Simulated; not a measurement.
# Nudged elastic band run: C2H5NSi

input.yaml

```yaml
crystal:
  periodic: [false, false, false]
  atoms:
    - { symbol: C, position_ang: [-0.275674, 1.406202, -1.033056] }
    - { symbol: Si, position_ang: [-1.422746, 0.284804, 0.054167] }
    - { symbol: C, position_ang: [-0.231108, -0.800165, 0.666937] }
    - { symbol: "N", position_ang: [0.509379, -1.699868, 1.211595] }
    - { symbol: H, position_ang: [-0.68365, 1.431574, -2.055789] }
    - { symbol: H, position_ang: [-0.334248, 2.436818, -0.648082] }
    - { symbol: H, position_ang: [0.781802, 1.114484, -1.086543] }
    - { symbol: H, position_ang: [0.689861, -2.606461, 0.773628] }
    - { symbol: H, position_ang: [0.966373, -1.567398, 2.117154] }
basis:
  gaussian: { orbitals: def2-SVP }
hamiltonian:
  xc: cam_b3lyp
  dispersion: d4
neb:
  order_check: false
  images: 5
  f_tol: 0.05
  max_iterations: 60
  final_atoms:
    - { symbol: C, position_ang: [-0.29307376, 1.66334054, -0.54644598] }
    - { symbol: Si, position_ang: [-0.32229408, 0.01556164, -0.99528386] }
    - { symbol: C, position_ang: [0.57190959, -1.31886258, -0.08794713] }
    - { symbol: "N", position_ang: [0.48443607, -1.4231991, 1.20090527] }
    - { symbol: H, position_ang: [-0.65214557, 2.46131942, -1.2021334] }
    - { symbol: H, position_ang: [0.16260068, 2.00176398, 0.3885085] }
    - { symbol: H, position_ang: [-0.89067241, -0.4361333, -2.28291215] }
    - { symbol: H, position_ang: [1.04521308, -2.113821, 1.7060592] }
    - { symbol: H, position_ang: [-0.1059846, -0.84997962, 1.81926054] }
  initial_path:
    images:
      - { positions_ang: [[-0.275674, 1.406202, -1.033056], [-1.422746, 0.284804, 0.054167], [-0.231108, -0.800165, 0.666937], [0.509379, -1.699868, 1.211595], [-0.68365, 1.431574, -2.055789], [-0.334248, 2.436818, -0.648082], [0.781802, 1.114484, -1.086543], [0.689861, -2.606461, 0.773628], [0.966373, -1.567398, 2.117154]] }
      - { positions_ang: [[-0.17390279, 1.54977198, -1.03786449], [-1.11249799, 0.26448151, -0.02968932], [0.02813754, -0.77569176, 0.71049383], [0.52839829, -1.76405993, 1.28614433], [-0.53318316, 1.56155786, -2.07181428], [-0.37677143, 2.52244788, -0.62898546], [0.13730813, 0.99799091, -1.28797699], [0.73464314, -2.65608576, 0.84017278], [0.76785726, -1.70042268, 2.21953061]] }
      - { positions_ang: [[-0.07213158, 1.69334196, -1.04267297], [-0.80224997, 0.24415903, -0.11354564], [0.28738309, -0.75121852, 0.75405066], [0.54741758, -1.82825186, 1.36069365], [-0.38271632, 1.69154171, -2.08783956], [-0.41929486, 2.60807776, -0.60988893], [-0.50718575, 0.88149781, -1.48941099], [0.77942528, -2.70571052, 0.90671755], [0.56934153, -1.83344736, 2.32190723]] }
      - { positions_ang: [[0.02963963, 1.83691194, -1.04748146], [-0.49200196, 0.22383654, -0.19740196], [0.54662863, -0.72674528, 0.79760748], [0.56643687, -1.89244379, 1.43524298], [-0.23224947, 1.82152557, -2.10386484], [-0.46181828, 2.69370763, -0.59079239], [-1.15167962, 0.76500472, -1.69084498], [0.82420742, -2.75533528, 0.97326233], [0.37082579, -1.96647204, 2.42428384]] }
      - { positions_ang: [[-0.0779315, 1.77905481, -0.88046963], [-0.43543267, 0.15441157, -0.46336259], [0.55505562, -0.92411771, 0.50242261], [0.53910327, -1.73602889, 1.35713041], [-0.37221484, 2.03479018, -1.80328769], [-0.25367863, 2.46305975, -0.26435876], [-1.06467722, 0.36462538, -1.8882007], [0.89787597, -2.54149719, 1.21752795], [0.21188899, -1.5943079, 2.2226094]] }
      - { positions_ang: [[-0.18550263, 1.72119767, -0.7134578], [-0.37886337, 0.08498661, -0.72932322], [0.5634826, -1.12149014, 0.20723774], [0.51176967, -1.57961399, 1.27901784], [-0.51218021, 2.2480548, -1.50271054], [-0.04553898, 2.23241187, 0.06207487], [-0.97767481, -0.03575396, -2.08555643], [0.97154453, -2.32765909, 1.46179357], [0.0529522, -1.22214376, 2.02093497]] }
      - { positions_ang: [[-0.29307376, 1.66334054, -0.54644598], [-0.32229408, 0.01556164, -0.99528386], [0.57190959, -1.31886258, -0.08794713], [0.48443607, -1.4231991, 1.20090527], [-0.65214557, 2.46131942, -1.2021334], [0.16260068, 2.00176398, 0.3885085], [-0.89067241, -0.4361333, -2.28291215], [1.04521308, -2.113821, 1.7060592], [-0.1059846, -0.84997962, 1.81926054]] }
```

Command:

```bash
$ dft run input.yaml --threads 2 --pin off --max-ram 3072MiB --backend cpu --events-out ev --progress --plain --runs-dir out
```

Output, in part (warnings, iteration lines):

```
NEB end point (image 0): max|allowed force component| = 1.667e-2 eV/Å (the criterion of neb.relax_end_points is 1.000e-2)
NEB end point (image 6): max|allowed force component| = 1.008e-2 eV/Å (the criterion of neb.relax_end_points is 1.000e-2)
NEB iter   1: max|band force component| = 4.372e1 eV/Å  barrier→ = 9.8876 eV  barrier← = 8.7353 eV  Δτ_max = 0.2000 Å  (218 SCF iters)
NEB iter   2: max|band force component| = 7.803e0 eV/Å  barrier→ = 4.5595 eV  barrier← = 3.4073 eV  Δτ_max = 0.2000 Å  (189 SCF iters)
NEB iter   3: max|band force component| = 4.197e0 eV/Å  barrier→ = 3.5695 eV  barrier← = 2.4172 eV  Δτ_max = 0.1947 Å  (180 SCF iters)
NEB iter   4: max|band force component| = 4.061e0 eV/Å  barrier→ = 2.8566 eV  barrier← = 1.7044 eV  Δτ_max = 0.1031 Å  (182 SCF iters)
NEB iter   5: max|band force component| = 1.958e0 eV/Å  barrier→ = 2.7086 eV  barrier← = 1.5564 eV  Δτ_max = 0.2000 Å  (178 SCF iters)
NEB iter   6: max|band force component| = 1.096e0 eV/Å  barrier→ = 2.4630 eV  barrier← = 1.3107 eV  Δτ_max = 0.1988 Å  (183 SCF iters)
NEB iter   7: max|band force component| = 1.062e0 eV/Å  barrier→ = 2.5337 eV  barrier← = 1.3814 eV  Δτ_max = 0.2000 Å  (179 SCF iters)
NEB iter   8: max|band force component| = 1.283e0 eV/Å  barrier→ = 2.7046 eV  barrier← = 1.5524 eV  Δτ_max = 0.0998 Å  (181 SCF iters)
NEB iter   9: max|band force component| = 9.476e-1 eV/Å  barrier→ = 2.7559 eV  barrier← = 1.6036 eV  Δτ_max = 0.2000 Å  (173 SCF iters)
NEB iter  10: max|band force component| = 1.243e0 eV/Å  barrier→ = 2.7970 eV  barrier← = 1.6448 eV  Δτ_max = 0.0998 Å  (184 SCF iters)
NEB iter  11: max|band force component| = 1.449e0 eV/Å  barrier→ = 2.7521 eV  barrier← = 1.5998 eV  Δτ_max = 0.1007 Å  (176 SCF iters)
NEB iter  12: max|band force component| = 1.386e0 eV/Å  barrier→ = 2.9826 eV  barrier← = 1.8303 eV  Δτ_max = 0.2000 Å  (175 SCF iters)
NEB iter  13: max|band force component| = 1.091e0 eV/Å  barrier→ = 3.5130 eV  barrier← = 2.3607 eV  Δτ_max = 0.2000 Å  (181 SCF iters)
NEB iter  14: max|band force component| = 1.729e0 eV/Å  barrier→ = 3.9521 eV  barrier← = 2.7998 eV  Δτ_max = 0.1006 Å  (179 SCF iters)
NEB iter  15: max|band force component| = 1.924e0 eV/Å  barrier→ = 4.1560 eV  barrier← = 3.0038 eV  Δτ_max = 0.1030 Å  (175 SCF iters)
NEB iter  16: max|band force component| = 2.111e0 eV/Å  barrier→ = 4.0379 eV  barrier← = 2.8856 eV  Δτ_max = 0.2000 Å  (175 SCF iters)
NEB iter  17: max|band force component| = 2.209e0 eV/Å  barrier→ = 3.5074 eV  barrier← = 2.3551 eV  Δτ_max = 0.2000 Å  (176 SCF iters)
NEB iter  18: max|band force component| = 1.864e0 eV/Å  barrier→ = 2.5725 eV  barrier← = 1.4202 eV  Δτ_max = 0.1955 Å  (174 SCF iters)
NEB iter  19: max|band force component| = 6.930e0 eV/Å  barrier→ = 2.2812 eV  barrier← = 1.1289 eV  Δτ_max = 0.1008 Å  (172 SCF iters)
NEB iter  20: max|band force component| = 1.806e0 eV/Å  barrier→ = 1.5487 eV  barrier← = 0.3965 eV  Δτ_max = 0.1999 Å  (172 SCF iters)
NEB iter  21: max|band force component| = 7.937e-1 eV/Å  barrier→ = 1.2815 eV  barrier← = 0.1292 eV  Δτ_max = 0.2000 Å  (171 SCF iters)
NEB iter  22: max|band force component| = 2.713e0 eV/Å  barrier→ = 1.2598 eV  barrier← = 0.1075 eV  Δτ_max = 0.1031 Å  (174 SCF iters)
NEB iter  23: max|band force component| = 7.908e-1 eV/Å  barrier→ = 1.2491 eV  barrier← = 0.0968 eV  Δτ_max = 0.2000 Å  (172 SCF iters)
NEB iter  24: max|band force component| = 5.991e-1 eV/Å  barrier→ = 1.2386 eV  barrier← = 0.0863 eV  Δτ_max = 0.2000 Å  (175 SCF iters)
NEB iter  25: max|band force component| = 9.250e0 eV/Å  barrier→ = 1.2393 eV  barrier← = 0.0871 eV  Δτ_max = 0.1014 Å  (173 SCF iters)
NEB iter  26: max|band force component| = 2.026e0 eV/Å  barrier→ = 1.2259 eV  barrier← = 0.0736 eV  Δτ_max = 0.1967 Å  (168 SCF iters)
NEB iter  27: max|band force component| = 7.855e-1 eV/Å  barrier→ = 1.2313 eV  barrier← = 0.0790 eV  Δτ_max = 0.1086 Å  (172 SCF iters)
NEB iter  28: max|band force component| = 3.742e-1 eV/Å  barrier→ = 1.2076 eV  barrier← = 0.0554 eV  CI = image 5  Δτ_max = 0.1972 Å  (164 SCF iters)
NEB iter  29: max|band force component| = 4.892e-1 eV/Å  barrier→ = 1.2304 eV  barrier← = 0.0781 eV  CI = image 5  Δτ_max = 0.1002 Å  (173 SCF iters)
NEB iter  30: max|band force component| = 7.364e-1 eV/Å  barrier→ = 1.1988 eV  barrier← = 0.0465 eV  CI = image 5  Δτ_max = 0.0503 Å  (171 SCF iters)
NEB iter  31: max|band force component| = 3.244e-1 eV/Å  barrier→ = 1.1944 eV  barrier← = 0.0421 eV  CI = image 5  Δτ_max = 0.1016 Å  (170 SCF iters)
NEB iter  32: max|band force component| = 5.863e-1 eV/Å  barrier→ = 1.1897 eV  barrier← = 0.0374 eV  CI = image 5  Δτ_max = 0.0503 Å  (168 SCF iters)
NEB iter  33: max|band force component| = 2.892e-1 eV/Å  barrier→ = 1.1877 eV  barrier← = 0.0354 eV  CI = image 5  Δτ_max = 0.0998 Å  (167 SCF iters)
NEB iter  34: max|band force component| = 3.252e-1 eV/Å  barrier→ = 1.1914 eV  barrier← = 0.0391 eV  CI = image 5  Δτ_max = 0.1982 Å  (170 SCF iters)
NEB iter  35: max|band force component| = 6.559e-1 eV/Å  barrier→ = 1.2277 eV  barrier← = 0.0755 eV  CI = image 5  Δτ_max = 0.0993 Å  (164 SCF iters)
NEB iter  36: max|band force component| = 5.754e-1 eV/Å  barrier→ = 1.2762 eV  barrier← = 0.1240 eV  CI = image 5  Δτ_max = 0.1966 Å  (167 SCF iters)
NEB iter  37: max|band force component| = 1.080e0 eV/Å  barrier→ = 1.4304 eV  barrier← = 0.2781 eV  CI = image 5  Δτ_max = 0.2000 Å  (170 SCF iters)
NEB iter  38: max|band force component| = 1.488e0 eV/Å  barrier→ = 1.5924 eV  barrier← = 0.4401 eV  CI = image 5  Δτ_max = 0.1008 Å  (169 SCF iters)
NEB iter  39: max|band force component| = 1.340e0 eV/Å  barrier→ = 1.6124 eV  barrier← = 0.4602 eV  CI = image 5  Δτ_max = 0.2000 Å  (163 SCF iters)
NEB iter  40: max|band force component| = 1.409e0 eV/Å  barrier→ = 1.6755 eV  barrier← = 0.5233 eV  CI = image 5  Δτ_max = 0.1958 Å  (177 SCF iters)
NEB iter  41: max|band force component| = 2.185e0 eV/Å  barrier→ = 2.0465 eV  barrier← = 0.8943 eV  CI = image 5  Δτ_max = 0.1997 Å  (171 SCF iters)
NEB iter  42: max|band force component| = 2.108e0 eV/Å  barrier→ = 2.3701 eV  barrier← = 1.2179 eV  CI = image 5  Δτ_max = 0.2000 Å  (180 SCF iters)
NEB iter  43: max|band force component| = 2.384e0 eV/Å  barrier→ = 1.9933 eV  barrier← = 0.8410 eV  CI = image 5  Δτ_max = 0.1921 Å  (180 SCF iters)
NEB iter  44: max|band force component| = 1.939e0 eV/Å  barrier→ = 1.9760 eV  barrier← = 0.8238 eV  CI = image 5  Δτ_max = 0.2000 Å  (174 SCF iters)
NEB iter  45: max|band force component| = 2.124e0 eV/Å  barrier→ = 1.8066 eV  barrier← = 0.6543 eV  CI = image 5  Δτ_max = 0.1983 Å  (174 SCF iters)
NEB iter  46: max|band force component| = 1.673e0 eV/Å  barrier→ = 1.8530 eV  barrier← = 0.7008 eV  CI = image 5  Δτ_max = 0.2000 Å  (181 SCF iters)
NEB iter  47: max|band force component| = 1.471e0 eV/Å  barrier→ = 1.7570 eV  barrier← = 0.6048 eV  CI = image 5  Δτ_max = 0.1988 Å  (178 SCF iters)
NEB iter  48: max|band force component| = 2.009e0 eV/Å  barrier→ = 1.7540 eV  barrier← = 0.6018 eV  CI = image 5  Δτ_max = 0.1011 Å  (176 SCF iters)
NEB iter  49: max|band force component| = 1.447e0 eV/Å  barrier→ = 1.7507 eV  barrier← = 0.5985 eV  CI = image 5  Δτ_max = 0.1995 Å  (163 SCF iters)
NEB iter  50: max|band force component| = 1.426e0 eV/Å  barrier→ = 1.9282 eV  barrier← = 0.7760 eV  CI = image 5  Δτ_max = 0.2000 Å  (179 SCF iters)
NEB iter  51: max|band force component| = 1.355e0 eV/Å  barrier→ = 1.7418 eV  barrier← = 0.5895 eV  CI = image 5  Δτ_max = 0.1986 Å  (171 SCF iters)
NEB iter  52: max|band force component| = 1.373e0 eV/Å  barrier→ = 1.7418 eV  barrier← = 0.5895 eV  CI = image 5  Δτ_max = 0.2000 Å  (171 SCF iters)
NEB iter  53: max|band force component| = 1.143e0 eV/Å  barrier→ = 1.5553 eV  barrier← = 0.4030 eV  CI = image 5  Δτ_max = 0.2000 Å  (173 SCF iters)
NEB iter  54: max|band force component| = 1.997e0 eV/Å  barrier→ = 1.5569 eV  barrier← = 0.4047 eV  CI = image 5  Δτ_max = 0.1005 Å  (173 SCF iters)
NEB iter  55: max|band force component| = 1.149e0 eV/Å  barrier→ = 1.5185 eV  barrier← = 0.3662 eV  CI = image 5  Δτ_max = 0.2000 Å  (168 SCF iters)
NEB iter  56: max|band force component| = 1.936e0 eV/Å  barrier→ = 1.8312 eV  barrier← = 0.6789 eV  CI = image 5  Δτ_max = 0.2000 Å  (169 SCF iters)
NEB iter  57: max|band force component| = 1.745e0 eV/Å  barrier→ = 1.6888 eV  barrier← = 0.5365 eV  CI = image 5  Δτ_max = 0.1979 Å  (167 SCF iters)
NEB iter  58: max|band force component| = 1.209e0 eV/Å  barrier→ = 1.5863 eV  barrier← = 0.4340 eV  CI = image 5  Δτ_max = 0.2000 Å  (173 SCF iters)
NEB iter  59: max|band force component| = 1.648e0 eV/Å  barrier→ = 1.6523 eV  barrier← = 0.5000 eV  CI = image 5  Δτ_max = 0.1980 Å  (172 SCF iters)
NEB iter  60: max|band force component| = 1.541e0 eV/Å  barrier→ = 1.6829 eV  barrier← = 0.5306 eV  CI = image 5  Δτ_max = 0.2000 Å  (174 SCF iters)
Error: NEB band did not converge after 60 iterations: max|band force component| = 1.54e0 eV/Å (threshold 5.0e-2); raise `neb.max_iterations` in a new run, which can start from the last band evaluated (`neb.initial_path`, with `crystal.atoms` and `neb.final_atoms` set to its first and last images), …
```

The run ended unconverged. The band didn't meet its force threshold, so its energies are provisional: the largest band force was still 1.54 eV/Å, and over the last iterations the top moved between 1.59 and 1.68 eV. Neighbouring images lie up to 3.8 Å apart, so the band is torn or far too coarse. The orbitals stay closed-shell, which can raise the energy where a bond breaks towards radicals; this wasn't checked here.

Final band (atoms are numbered from 1 in the order of the input):

| image | path coordinate (Å) | energy (kcal/mol) | C1–H7 (Å) | Si2–H7 (Å) |
| --- | --- | --- | --- | --- |
| 0 | 0.00 | 0.0 | 1.10 | 2.62 |
| 1 | 2.45 | 2.8 | 1.10 | 2.46 |
| 2 | 4.89 | 0.2 | 1.10 | 2.52 |
| 3 | 7.35 | 0.2 | 1.10 | 2.60 |
| 4 | 9.81 | 19.0 | 1.11 | 2.33 |
| 5 | 12.26 | 38.8 | 2.70 | 1.49 |
| 6 | 16.05 | 26.6 | 2.79 | 1.48 |

Run time: 8.9 min on 2 threads of Arm Neoverse V1 (shared host), peak memory 0.19 GiB.
